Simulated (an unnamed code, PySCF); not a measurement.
C4H13AlOSi (SMILES [CH3][Al]([OH])[Si](C)(C)C), singlet, geometry from GFN2-xTB (such geometries of metal compounds can be far from the true shape). Base run: CASSCF(2,4)/STO-3G run with PySCF.

PySCF was given this input:
```python
from pyscf import gto, scf, mcscf
import numpy

mol = gto.Mole()
mol.atom = '''
    Al    0.70084934   -0.33264709    1.22083361
    C     0.60809570   -2.09298399    2.17408028
    H    -0.04485351   -2.82564453    1.69311804
    H     0.24703599   -1.97129414    3.20179730
    H     1.59803791   -2.55593267    2.25759217
    O     1.63329111    0.89636775    1.80597183
    H     2.17065706    1.60121659    2.14108755
    Si   -0.48468280    0.24540976   -0.84347697
    C     0.70199528    1.05023812   -2.13057950
    C    -1.90739717    1.51447581   -0.56245356
    C    -1.28456414   -1.26504346   -1.72413892
    H     0.18134660    1.39774124   -3.01855067
    H     1.21324307    1.90274994   -1.69268237
    H     1.46274193    0.34243511   -2.44786511
    H    -1.53357113    2.40151216   -0.05887999
    H    -2.68619381    1.08838954    0.06377508
    H    -2.36915623    1.83274972   -1.49310167
    H    -2.00525214   -1.75261009   -1.07453056
    H    -0.53233609   -2.00260033   -1.98772994
    H    -1.80228853   -0.98109800   -2.63541363
'''
mol.basis = 'sto-3g'
mol.verbose = 4
mol.build()

mf = scf.RHF(mol)
mf.kernel()
mc = mcscf.CASSCF(mf, 4, 2)
mc.fix_spin_(ss=0.0)
mc.kernel()
occ = numpy.linalg.eigvalsh(mc.fcisolver.make_rdm1(mc.ci, mc.ncas, mc.nelecas))[::-1]
ss = mc.fcisolver.spin_square(mc.ci, mc.ncas, mc.nelecas)[0]
print('natural occupations', occ.round(4), ' <S^2>', round(ss, 4))
```

Programs used: unnamed code, PySCF; a row that names a program was run with it.

Variants of this job, named by their change:

| change | ΔE vs base (kcal/mol) | natural occupations | <S^2> of the state |
|---|---|---|---|
| base | 0.000 | 1.97 0.02 0.00 0.00 | 0.00 |
| code = unnamed | ? | - | - |
| active space = 6 electrons, 5 orbitals | -10.57 | 2.00 1.98 1.98 0.02 0.02 | 0.00 |
| orbitals = fixed (CASCI) | ? | 1.99 0.01 0.00 0.00 | 0.00 |
| active space = 8 electrons, 9 orbitals | ? | ? | 0.00 |
| fix_spin_ = off | 0.000 | 1.97 0.02 0.00 0.00 | 0.00 |
| conv_tol = 1e-5 | 0.000 | 1.97 0.02 0.00 0.00 | 0.00 |
| solver = newton | 0.000 | 1.97 0.02 0.00 0.00 | 0.00 |
| correction = SC-NEVPT2 | -190.7 | 1.97 0.02 0.00 0.00 | 0.00 |
| active space = 4 electrons, 5 orbitals | -10.37 | 1.98 1.98 0.02 0.02 0.00 | 0.00 |
| orbitals = fixed (CASCI); correction = SC-NEVPT2 | -190.8 | 1.99 0.01 0.00 0.00 | 0.00 |

Task: Fill in the missing entries.

Result: 
- code = unnamed, ΔE vs base (kcal/mol): -1.21
- orbitals = fixed (CASCI), ΔE vs base (kcal/mol): 5.74
- active space = 8 electrons, 9 orbitals, ΔE vs base (kcal/mol): -29.45
- active space = 8 electrons, 9 orbitals, natural occupations: 1.98 1.98 1.97 1.97 0.03 0.02 0.02 0.02 0.00

Active orbitals are taken around the Fermi level unless the row says otherwise; CASSCF can end in different local minima, and two programs can end on different orbitals. State-averaged rows give the lowest state.
